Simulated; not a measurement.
Nudged elastic band run: ClF₃H₄NOTa

The input (input.yaml):

```yaml
crystal:
  periodic: [false, false, false]
  atoms:
    - { symbol: Ta, position_ang: [-0.00684, -0.048103, -0.120317] }
    - { symbol: F, position_ang: [1.778182, 0.655429, -0.172693] }
    - { symbol: F, position_ang: [0.459256, -0.867642, 1.551218] }
    - { symbol: F, position_ang: [-0.084335, 0.247295, -2.015211] }
    - { symbol: O, position_ang: [-0.924733, 1.463563, 0.49252] }
    - { symbol: H, position_ang: [-1.506194, 2.166095, 0.813825] }
    - { symbol: Cl, position_ang: [-1.867766, -1.547548, -0.305366] }
    - { symbol: "N", position_ang: [1.179015, -1.960204, -0.89713] }
    - { symbol: H, position_ang: [1.060249, -2.780028, -0.28589] }
    - { symbol: H, position_ang: [0.888238, -2.240013, -1.84436] }
    - { symbol: H, position_ang: [2.187528, -1.751144, -0.937297] }
basis:
  gaussian: { orbitals: def2-SVP }
hamiltonian:
  xc: revpbe
neb:
  order_check: false
  images: 5
  f_tol: 0.05
  max_iterations: 60
  final_atoms:
    - { symbol: Ta, position_ang: [-0.73470365, -0.71112967, -0.22086553] }
    - { symbol: F, position_ang: [2.24055317, 0.79776174, -0.17890272] }
    - { symbol: F, position_ang: [-0.30775769, -1.55655177, 1.4418255] }
    - { symbol: F, position_ang: [-0.83125593, -0.41988066, -2.1096147] }
    - { symbol: O, position_ang: [-0.44656757, 1.07243663, 0.30748272] }
    - { symbol: H, position_ang: [0.49279781, 1.39221284, 0.27071267] }
    - { symbol: Cl, position_ang: [-2.9528334, -1.45368605, -0.1312449] }
    - { symbol: "N", position_ang: [1.02958963, -1.58916294, -0.76212308] }
    - { symbol: H, position_ang: [1.4648888, -2.29908485, -0.15926903] }
    - { symbol: H, position_ang: [1.22996092, -1.7902508, -1.75020999] }
    - { symbol: H, position_ang: [1.9779279, -0.10496448, -0.42849194] }
  initial_path:
    images:
      - { positions_ang: [[-0.00684, -0.048103, -0.120317], [1.778182, 0.655429, -0.172693], [0.459256, -0.867642, 1.551218], [-0.084335, 0.247295, -2.015211], [-0.924733, 1.463563, 0.49252], [-1.506194, 2.166095, 0.813825], [-1.867766, -1.547548, -0.305366], [1.179015, -1.960204, -0.89713], [1.060249, -2.780028, -0.28589], [0.888238, -2.240013, -1.84436], [2.187528, -1.751144, -0.937297]] }
      - { positions_ang: [[0.00082785, -0.03245627, -0.07517934], [1.95038969, 0.43102766, -0.13573703], [0.33321794, -0.58492889, 1.68211689], [-0.07249491, 0.17058902, -1.98138156], [-0.94313405, 1.56083224, 0.35013148], [-1.47910943, 2.06570847, 0.86432621], [-1.65663123, -1.74203572, -0.19125316], [1.03175924, -1.98265063, -0.99104255], [0.90441129, -2.84711151, -0.43709208], [0.98966752, -2.14230022, -1.94047767], [2.10369608, -1.55897416, -0.86511217]] }
      - { positions_ang: [[0.0084957, -0.01680953, -0.03004167], [2.12259738, 0.20662632, -0.09878107], [0.20717988, -0.30221578, 1.81301578], [-0.06065481, 0.09388305, -1.94755212], [-0.9615351, 1.65810147, 0.20774296], [-1.45202486, 1.96532194, 0.91482741], [-1.44549646, -1.93652344, -0.07714033], [0.88450348, -2.00509725, -1.0849551], [0.74857358, -2.91419501, -0.58829416], [1.09109704, -2.04458744, -2.03659535], [2.01986417, -1.36680432, -0.79292735]] }
      - { positions_ang: [[0.01616355, -0.0011628, 0.01509599], [2.29480507, -0.01777502, -0.0618251], [0.08114182, -0.01950267, 1.94391467], [-0.04881472, 0.01717707, -1.91372268], [-0.97993615, 1.75537071, 0.06535444], [-1.42494028, 1.8649354, 0.96532862], [-1.23436169, -2.13101116, 0.03697251], [0.73724772, -2.02754388, -1.17886765], [0.59273586, -2.98127852, -0.73949625], [1.19252656, -1.94687465, -2.13271302], [1.93603225, -1.17463449, -0.72074252]] }
      - { positions_ang: [[-0.23412551, -0.23781842, -0.06355785], [2.27672111, 0.25407057, -0.10085098], [-0.04849135, -0.53185237, 1.77655161], [-0.30962845, -0.12850884, -1.97902002], [-0.80214663, 1.52772601, 0.14606386], [-0.78569425, 1.70736122, 0.73378997], [-1.80718559, -1.90523612, -0.01909996], [0.83469503, -1.8814169, -1.03995279], [0.88345351, -2.75388063, -0.54608717], [1.20500468, -1.8946667, -2.00521201], [1.94999747, -0.81807782, -0.62332566]] }
      - { positions_ang: [[-0.48441458, -0.47447405, -0.14221169], [2.25863714, 0.52591615, -0.13987685], [-0.17812452, -1.04420207, 1.60918855], [-0.57044219, -0.27419475, -2.04431736], [-0.6243571, 1.30008132, 0.22677329], [-0.14644822, 1.54978703, 0.50225132], [-2.38000949, -1.67946108, -0.07517243], [0.93214233, -1.73528992, -0.90103794], [1.17417116, -2.52648274, -0.3526781], [1.2174828, -1.84245875, -1.877711], [1.96396268, -0.46152115, -0.5259088]] }
      - { positions_ang: [[-0.73470365, -0.71112967, -0.22086553], [2.24055317, 0.79776174, -0.17890272], [-0.30775769, -1.55655177, 1.4418255], [-0.83125593, -0.41988066, -2.1096147], [-0.44656757, 1.07243663, 0.30748272], [0.49279781, 1.39221284, 0.27071267], [-2.9528334, -1.45368605, -0.1312449], [1.02958963, -1.58916294, -0.76212308], [1.4648888, -2.29908485, -0.15926903], [1.22996092, -1.7902508, -1.75020999], [1.9779279, -0.10496448, -0.42849194]] }
```

Launched with:

```bash
$ dft run input.yaml --threads 4 --pin off --max-ram 5120MiB --backend cpu --events-out ev --progress --plain --runs-dir out
```

Output, in part (warnings, iteration lines, the closing report on the highest movable image, with atoms numbered from 0):

```
NEB end point (image 0): max|allowed force component| = 1.341e-2 eV/Å (the criterion of neb.relax_end_points is 1.000e-2)
NEB end point (image 6): max|allowed force component| = 2.234e-2 eV/Å (the criterion of neb.relax_end_points is 1.000e-2)
NEB iter   1: max|band force component| = 7.020e1 eV/Å  barrier→ = 12.3326 eV  barrier← = 10.7356 eV  Δτ_max = 0.2000 Å  (234 SCF iters)
NEB iter   2: max|band force component| = 1.192e1 eV/Å  barrier→ = 4.4690 eV  barrier← = 2.8720 eV  Δτ_max = 0.2000 Å  (203 SCF iters)
NEB iter   3: max|band force component| = 7.420e0 eV/Å  barrier→ = 2.5309 eV  barrier← = 0.9339 eV  Δτ_max = 0.2000 Å  (195 SCF iters)
NEB iter   4: max|band force component| = 2.553e0 eV/Å  barrier→ = 1.8363 eV  barrier← = 0.2393 eV  Δτ_max = 0.1973 Å  (187 SCF iters)
NEB iter   5: max|band force component| = 2.617e0 eV/Å  barrier→ = 1.5970 eV  barrier← = 0.0000 eV  Δτ_max = 0.2000 Å  (177 SCF iters)
NEB iter   6: max|band force component| = 1.958e0 eV/Å  barrier→ = 1.5970 eV  barrier← = 0.0000 eV  Δτ_max = 0.1973 Å  (197 SCF iters)
NEB iter   7: max|band force component| = 1.237e0 eV/Å  barrier→ = 1.5970 eV  barrier← = 0.0000 eV  Δτ_max = 0.2000 Å  (175 SCF iters)
NEB iter   8: max|band force component| = 1.339e0 eV/Å  barrier→ = 1.6007 eV  barrier← = 0.0037 eV  Δτ_max = 0.1008 Å  (173 SCF iters)
NEB iter   9: max|band force component| = 9.178e-1 eV/Å  barrier→ = 1.6359 eV  barrier← = 0.0389 eV  Δτ_max = 0.2000 Å  (185 SCF iters)
NEB iter  10: max|band force component| = 8.117e-1 eV/Å  barrier→ = 1.7206 eV  barrier← = 0.1236 eV  Δτ_max = 0.1968 Å  (187 SCF iters)
NEB iter  11: max|band force component| = 1.018e0 eV/Å  barrier→ = 1.7206 eV  barrier← = 0.1236 eV  Δτ_max = 0.1011 Å  (177 SCF iters)
NEB iter  12: max|band force component| = 1.234e0 eV/Å  barrier→ = 1.6829 eV  barrier← = 0.0859 eV  Δτ_max = 0.0500 Å  (173 SCF iters)
NEB iter  13: max|band force component| = 6.951e-1 eV/Å  barrier→ = 1.6456 eV  barrier← = 0.0486 eV  Δτ_max = 0.0499 Å  (163 SCF iters)
NEB iter  14: max|band force component| = 4.659e-1 eV/Å  barrier→ = 1.6271 eV  barrier← = 0.0301 eV  CI = image 5  Δτ_max = 0.0500 Å  (163 SCF iters)
NEB iter  15: max|band force component| = 2.848e-1 eV/Å  barrier→ = 1.6231 eV  barrier← = 0.0261 eV  CI = image 5  Δτ_max = 0.0994 Å  (163 SCF iters)
NEB iter  16: max|band force component| = 1.813e-1 eV/Å  barrier→ = 1.6212 eV  barrier← = 0.0242 eV  CI = image 5  Δτ_max = 0.0200 Å  (162 SCF iters)
NEB iter  17: max|band force component| = 7.737e-2 eV/Å  barrier→ = 1.6206 eV  barrier← = 0.0236 eV  CI = image 5  Δτ_max = 0.0143 Å  (166 SCF iters)
NEB iter  18: max|band force component| = 6.853e-2 eV/Å  barrier→ = 1.6204 eV  barrier← = 0.0234 eV  CI = image 5  Δτ_max = 0.0896 Å  (168 SCF iters)
NEB iter  19: max|band force component| = 1.554e-1 eV/Å  barrier→ = 1.6201 eV  barrier← = 0.0231 eV  CI = image 5  Δτ_max = 0.0338 Å  (167 SCF iters)
NEB iter  20: max|band force component| = 8.127e-2 eV/Å  barrier→ = 1.6201 eV  barrier← = 0.0231 eV  CI = image 5  Δτ_max = 0.0455 Å  (166 SCF iters)
NEB iter  21: max|band force component| = 1.376e-1 eV/Å  barrier→ = 1.6201 eV  barrier← = 0.0231 eV  CI = image 5  Δτ_max = 0.0227 Å  (169 SCF iters)
NEB iter  22: max|band force component| = 3.813e-2 eV/Å  barrier→ = 1.6201 eV  barrier← = 0.0231 eV  CI = image 5  Δτ_max = 0.0000 Å  (338 SCF iters)
Total energy: -25818.02089878 eV, -948.7947679470 hartree
Atom 0 at    -0.609300    -0.631455    -0.205620 Å, force    -0.004827    -0.002652     0.003660 eV/Å
Atom 1 at     2.108942     0.623930    -0.236706 Å, force     0.002331     0.033983     0.009243 eV/Å
Atom 2 at    -0.087067    -1.340462     1.493670 Å, force     0.000189    -0.000050    -0.001194 eV/Å
Atom 3 at    -0.644847    -0.215510    -2.073383 Å, force     0.000195    -0.000083    -0.001111 eV/Å
Atom 4 at    -0.633479     1.174619     0.367837 Å, force     0.003629    -0.002152    -0.002619 eV/Å
Atom 5 at     0.171292     1.729590     0.415132 Å, force     0.001898     0.003603     0.001596 eV/Å
Atom 6 at    -2.713796    -1.604364    -0.183218 Å, force    -0.000606    -0.000809    -0.000265 eV/Å
Atom 7 at     1.036404    -1.704519    -0.801402 Å, force    -0.008050     0.004143     0.000113 eV/Å
Atom 8 at     1.410027    -2.445880    -0.196206 Å, force     0.002327    -0.000748    -0.003700 eV/Å
Atom 9 at     1.159955    -1.941834    -1.793309 Å, force     0.003016    -0.004211     0.001494 eV/Å
Atom 10 at     1.964469    -0.306415    -0.507496 Å, force    -0.000103    -0.031023    -0.007217 eV/Å
Dipole moment:     0.283921    -0.267337    -0.129312 e Å
```

The forces met the threshold. A vibrational analysis at the climbing image gives one clearly imaginary mode, 74i cm⁻¹: a first-order saddle point. The orbitals stay closed-shell, which can raise the energy where a bond breaks towards radicals; this wasn't checked here.

Final band (atoms are numbered from 1 in the order of the input):

| image | path coordinate (Å) | energy (kcal/mol) | Ta1–F2 (Å) | N8–H11 (Å) | F2–H11 (Å) |
| --- | --- | --- | --- | --- | --- |
| 0 | 0.00 | 0.0 | 1.92 | 1.03 | 2.56 |
| 1 | 0.75 | 0.5 | 1.93 | 1.03 | 2.48 |
| 2 | 1.50 | 2.8 | 1.94 | 1.03 | 2.26 |
| 3 | 2.25 | 8.6 | 2.00 | 1.03 | 1.91 |
| 4 | 3.01 | 27.9 | 2.35 | 1.15 | 1.37 |
| 5 | 3.76 | 37.4 | 2.99 | 1.70 | 0.98 |
| 6 | 4.61 | 36.8 | 3.34 | 1.79 | 0.97 |

Time of the run: 3.9 min on 4 threads of Arm Neoverse V2 (shared host), peak memory 0.22 GiB.
